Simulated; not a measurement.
`[ZnH][C]1=C[SiH2]1` and `CC1=C[SiH2]1` differ in one atom or group.

PBE0-D4/def2-TZVP geometries, multiplicity 1.

Scalar relativity is left out up to krypton.

| property | `[ZnH][C]1=C[SiH2]1` |
| --- | --- |
| HOMO–LUMO gap (ωB97M-V/def2-TZVPP) / eV | 9.00 |
| HOMO energy (ωB97M-V/def2-TZVPP) / eV | -8.55 |
| size of the dipole moment (PBE/def2-TZVPP) / D | 0.52 |
| size of the dipole moment (ωB97M-V/def2-TZVPP) / D | 0.47 |
| size of the dipole moment (B3LYP/def2-TZVPP) / D | 0.41 |
| LUMO energy (PBE/def2-TZVPP) / eV | -2.10 |

Question: What does the change do to each property? (Best estimate.)

Answer: The calculation gave: 
```csv
property,`CC1=C[SiH2]1`,shift
HOMO–LUMO gap (ωB97M-V/def2-TZVPP) / eV,11.28,2.28
HOMO energy (ωB97M-V/def2-TZVPP) / eV,-9.39,-0.84
size of the dipole moment (PBE/def2-TZVPP) / D,1.05,0.53
size of the dipole moment (ωB97M-V/def2-TZVPP) / D,0.85,0.38
size of the dipole moment (B3LYP/def2-TZVPP) / D,0.88,0.47
LUMO energy (PBE/def2-TZVPP) / eV,-0.98,1.12
```

With PBE0 the HOMO falls by 0.73 eV and the LUMO rises by 1.31 eV, so the gap widens by about 2.04 eV. PBE moves the HOMO by -0.57 eV and ωB97M-V by -0.84 eV. Dipoles are sizes alone; their direction can turn.

B3LYP here is the variant with VWN-RPA as its local correlation; programs differ in this.

Positive LUMOs are unbound, so they and the gaps depend on the basis.

Wall times of runs on species here (8 to 10 atoms): PBE0-D4/def2-TZVPP single point (2 runs), 2.9 s each on 2 to 4 threads; B97M-V/def2-TZVPP single point, 11 s on 2 threads; PBE0-D4/def2-TZVP relaxation (2 runs), 22 to 26 s each on 2 to 4 threads; PBE0-D4/def2-TZVP vibrational analysis, 2.2 min on 2 threads. They ran on Arm Neoverse V1 or Arm Neoverse V2. The hosts were shared, and the program was a development build.
